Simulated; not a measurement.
Calculated with an electronic-structure code (gas phase, PBE0-D4/def2-TZVP geometries, no zero-point term in ΔE). CCSD(T)/CBS is the MP2 limit (def2-TZVPP, def2-QZVPP) plus CCSD(T) − MP2 in def2-TZVPP, frozen cores. This one scheme is used for every species. DFT in def2-TZVPP. B3LYP here is the variant with VWN-RPA as its local correlation; programs differ in this. Each species was taken in one conformer, which may not be the lowest.

Consider the ligand exchange at the Si–O bond: `NBO[SiH2]Cl` + `N=CO` → `O/C=N/[SiH2]Cl` + `NBO`.

(1) Is it downhill or uphill in electronic energy at CCSD(T)/CBS, and by how much? (An estimate is asked.)

(2) What do these levels give: r2SCAN-D4, ωB97X-V, r2SCAN, B3LYP, HF/def2-TZVPP, MP2/def2-TZVPP, SCS-MP2/def2-TZVPP, CCSD/def2-TZVPP, HF/def2-QZVPP, SCS-MP2/def2-QZVPP, MP2/CBS(def2), CCSD/CBS(def2)? (Best estimate.)

Largest T1 diagnostic among the species: 0.014.

## Answers

(1) The calculation gave: Uphill: ΔE = +40.6 kJ/mol.

(2) The program gave: r2SCAN-D4 36.5, ωB97X-V 38.8, r2SCAN 36.6, B3LYP 39.2, HF/def2-TZVPP 48.3, MP2/def2-TZVPP 38.0, SCS-MP2/def2-TZVPP 41.7, CCSD/def2-TZVPP 43.6, HF/def2-QZVPP 49.3, SCS-MP2/def2-QZVPP 41.4, MP2/CBS(def2) 36.9, CCSD/CBS(def2) 42.4 kJ/mol.

In def2-TZVPP, CCSD(T) changes the Hartree–Fock value by −6.6 kJ/mol (the triples alone add −1.9 kJ/mol) and MP2 changes it by −10.3 kJ/mol.

Wall-clock times of runs on species here (6 to 10 atoms): PBE0-D4/def2-TZVPP single point (4 runs), 0.85 to 3.1 s each on 2 to 4 threads; CCSD(T)/def2-QZVPP single point (2 runs), 6.5 s to 9.2 min each on 2 threads, plus one NVIDIA H100 GPU for one of the runs. They ran on various Arm Neoverse and Intel Xeon processors (where recorded). Some hosts and some GPUs were shared, so the times are rough. The program was a development build.
